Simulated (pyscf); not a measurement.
# Insertion: Cl–Ge(Cl)(Cl)–Cl + germylene (GeH₂) [singlet] → Cl–GeH₂–Ge(Cl)(Cl)–Cl

Gas phase, singlet surface, charge 0. Bonds broken: Cl1–Ge2. Bonds formed: Cl1–Ge6, Ge2–Ge6. PySCF, gas phase, ωB97X-D3(BJ)/def2-SVP geometries.

Transition state (Å):

```xyz
8

Cl     0.0601     1.1369     1.7147
Ge     0.2620     0.7554    -0.4414
Cl     1.2123     2.5832    -1.0202
Cl    -1.5645     0.7934    -1.5205
Cl     1.7019    -0.7216    -0.9390
Ge    -0.9702    -1.2445     1.3007
H     -2.2638    -0.9040     2.1258
H     -0.1424    -1.8842     2.4738
```

One imaginary mode, 87i cm⁻¹; descent along it reached the two sides named, in the forms told below.

```csv
bond,change,reactant side (Å),saddle,product side
Cl1–Ge2,breaks,2.151,2.199,3.6
Cl1–Ge6,forms,2.8,2.6,2.152
Ge2–Ge6,forms,3.6,2.9,2.394
```

Electronic energies relative to the separated reactants (kcal/mol):

| level | barrier | reaction energy | reverse barrier |
|---|---|---|---|
| ωB97X-D3(BJ)/def2-TZVP | -6.9 | -55.9 | 49.0 |
| PBE/def2-TZVP | -5.0 | -49.5 | 44.4 |
| r²SCAN/def2-TZVP | -5.5 | -53.3 | 47.8 |
| B3LYP-D3(BJ)/def2-TZVP | -3.3 | -49.0 | 45.7 |
| PBE0-D3(BJ)/def2-TZVP | -5.8 | -53.4 | 47.6 |
| M06-2X/def2-TZVP | -2.3 | -47.8 | 45.6 |
| ωB97M-D3(BJ)/def2-TZVP | -0.7 | -46.7 | 46.0 |
| HF/def2-TZVP | 13.5 | -42.5 | 56.1 |

With ωB97M-D3(BJ)/def2-TZVP energies and thermal terms (ideal gas, 1 atm, RRHO with modes under 100 cm⁻¹ raised to 100, one conformer, R ln 2 for chiral ones without a mode under 150 cm⁻¹), in kcal/mol:

```csv
T (K),ΔH‡,ΔG‡,ΔH,ΔG
298,0.5,10.9,-43.7,-33.7
600,0.9,21.3,-43.1,-23.9
900,1.4,31.4,-42.1,-14.4
1200,1.9,41.3,-41.1,-5.4
```

On the reactant side the descent ends in a bound adduct, 9.2 kcal/mol under the separated species and 2.3 kcal/mol under the saddle at ωB97X-D3(BJ)/def2-TZVP. At ωB97X-D3(BJ)/def2-TZVP, PBE, r²SCAN, B3LYP-D3(BJ), PBE0-D3(BJ), M06-2X, ωB97M-D3(BJ) the saddle lies under the separated reactants, which points to a path from their complex (located at ωB97X-D3(BJ) alone). One saddle was located; it need not be the lowest between these sides. Elements up to Kr have no core potential and no relativistic terms here.
